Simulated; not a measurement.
Reactions of `CO[SiH](F)SC`.

Computed with an electronic-structure code on PBE0-D4/def2-TZVP structures; ΔE is electronic, products minus reactants. CBS: MP2 limit from def2 TZ/QZ plus the TZ coupled-cluster correction, frozen cores. This one scheme is used for every species. Functionals use def2-TZVPP. Triplets are unrestricted, without spin–orbit coupling. For Br, Ge outer-core shells are correlated without core-valence functions, which leaves a few kJ/mol of doubt a bond. Scalar relativity is left out up to krypton. Each species was taken in one conformer, which may not be the lowest.

```json
{"reaction": "`CO[SiH](F)SC` + `[NH2][GeH2][F]` → `C[NH][GeH2][F]` + `CO[SiH](F)S`", "ωB97M-V (kcal/mol)": "7.6", "ωB97X-V (kcal/mol)": "7.2"}
{"reaction": "`CO[SiH](F)SC` + HCl → `CO[SiH](Cl)SC` + H–F", "ωB97M-V (kcal/mol)": "11.4", "ωB97X-V (kcal/mol)": "11.8"}
{"reaction": "`CO[SiH](F)SC` + `SS[SiH2]Cl` → `CO[SiH](F)S[SiH2]Cl` + `CSS`", "ωB97M-V (kcal/mol)": "-4.6", "ωB97X-V (kcal/mol)": "-4.7"}
{"reaction": "`CO[SiH](F)SC` + HCl → `CS[SiH](F)Cl` + CH₃OH", "ωB97M-V (kcal/mol)": "2.3", "ωB97X-V (kcal/mol)": "2.5"}
{"reaction": "`CO[SiH](F)SC` → `CO[Si]F` + CH₃SH", "ωB97M-V (kcal/mol)": "45.1", "ωB97X-V (kcal/mol)": "49.2"}
{"reaction": "`CO[SiH](F)SC` → `[CH2]` (triplet) + `CO[SiH](F)S`", "ωB97M-V (kcal/mol)": "102.5", "ωB97X-V (kcal/mol)": "104.5"}
{"reaction": "`CO[SiH](F)SC` + H₂O → `CO[SiH](O)F` + CH₃SH", "ωB97M-V (kcal/mol)": "-13.1", "ωB97X-V (kcal/mol)": "-13.0"}
{"reaction": "`CO[SiH](F)SC` + H₂S → `CO[SiH](F)S` + CH₃SH", "ωB97M-V (kcal/mol)": "1.0", "ωB97X-V (kcal/mol)": "0.9"}
{"reaction": "`CO[SiH](F)SC` + H₂O → `CS[SiH](O)F` + CH₃OH", "ωB97M-V (kcal/mol)": "0.3", "ωB97X-V (kcal/mol)": "0.3"}
{"reaction": "`CO[SiH](F)SC` + `N=CBr` → `C/N=C\\Br` + `CS[SiH](O)F`", "ωB97M-V (kcal/mol)": "-11.6", "ωB97X-V (kcal/mol)": "-11.1"}
```

Q: Give the CCSD(T)/CBS values in the same order. (Best estimate.)

A: The calculation gave: 7.6, 10.6, -4.6, 2.6, 48.3, 102.0, -12.1, 1.2, 1.1, -12.9 kcal/mol.

Largest T1 diagnostic: 0.014, for `CO[Si]F`.

Wall times of runs on species here (2 to 13 atoms): PBE0-D4/def2-TZVPP single point (21 runs), 0.15 to 8.5 s each on 2 to 4 threads, plus one NVIDIA H100 GPU for 3 of the runs; wB97X-V/def2-TZVPP single point (21 runs), 0.4 to 10 s each on 2 to 4 threads, plus one NVIDIA H100 GPU for 3 of the runs; CCSD(T)/def2-TZVPP single point (21 runs), 0.25 s to 2.6 min each on 2 to 4 threads, plus one NVIDIA H100 GPU for 5 of the runs; PBE0-D4/def2-TZVP vibrational analysis (16 runs), 0.8 s to 2.4 min each on 2 to 4 threads. They ran on various AMD EPYC, Arm Neoverse and Intel Xeon processors (where recorded). Some hosts and some GPUs were shared, and the program was a development build.
